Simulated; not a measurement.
Results of a calculation; reference values are marked as such.
Species: Sr III. Configuration: [Ar] 3d10 4p6 4d2 (not the ground configuration).

Code: a radial shooting solver on a logarithmic mesh with Libxc functionals. Model: Dirac Kohn-Sham, B86b exchange with PBE correlation, spin-unpolarised, spherical densities, finite nucleus; open shells are shared between the two j in proportion to 2j + 1; Fermi nuclear charge, rms radius 4.224 fm.

Energy parts (eV):
part                       energy
total                  -86436.368
kinetic                 89031.677
electron-nucleus      -207767.983
Hartree                 35151.993
exchange-correlation    -2852.056

Orbitals (lengths in bohr, moments of r in powers of bohr; <r^-3> diverges for s and p1/2):
| orbital | occ. | eigenvalue (eV) | <r^-3> | small-component weight |
|---|---|---|---|---|
| 1s1/2 | 2 | -15958.88 | - | 1.91e-02 |
| 2s1/2 | 2 | -2181.690 | - | 3.84e-03 |
| 2p1/2 | 2 | -1987.728 | - | 3.83e-03 |
| 2p3/2 | 4 | -1919.279 | 1713 | 3.73e-03 |
| 3s1/2 | 2 | -358.0233 | - | 9.69e-04 |
| 3p1/2 | 2 | -287.5298 | - | 9.17e-04 |
| 3p3/2 | 4 | -277.0218 | 265.9 | 8.89e-04 |
| 3d3/2 | 4 | -153.2570 | 36.37 | 7.73e-04 |
| 3d5/2 | 6 | -151.4191 | 34.98 | 7.65e-04 |
| 4s1/2 | 0 | -61.0619 | - | 1.95e-04 |
| 4p1/2 | 2 | -42.9749 | - | 1.59e-04 |
| 4p3/2 | 4 | -41.6668 | 33.24 | 1.54e-04 |
| 4d3/2 | 0.8 | -16.7542 | 2.357 | 7.83e-05 |
| 4d5/2 | 1.2 | -16.6383 | 2.267 | 7.75e-05 |
| 5p1/2 | 0 | -11.3333 | - | 2.96e-05 |
| 5p3/2 | 0 | -11.1417 | 4.895 | 2.89e-05 |

The highest occupied level is 4d5/2 at -16.638 eV. The configuration is held as typed, so some empty levels lie below it. The electron density at the nucleus is 6.086e+04 e/bohr^3. Summed over all electrons, <r^2> = 31.81 bohr^2, which gives a Langevin (diamagnetic) susceptibility term of -25.2 x 10^-6 cm^3/mol.

Cost: the run behind this took 0.11 s (wall time) on one thread (processor not recorded).
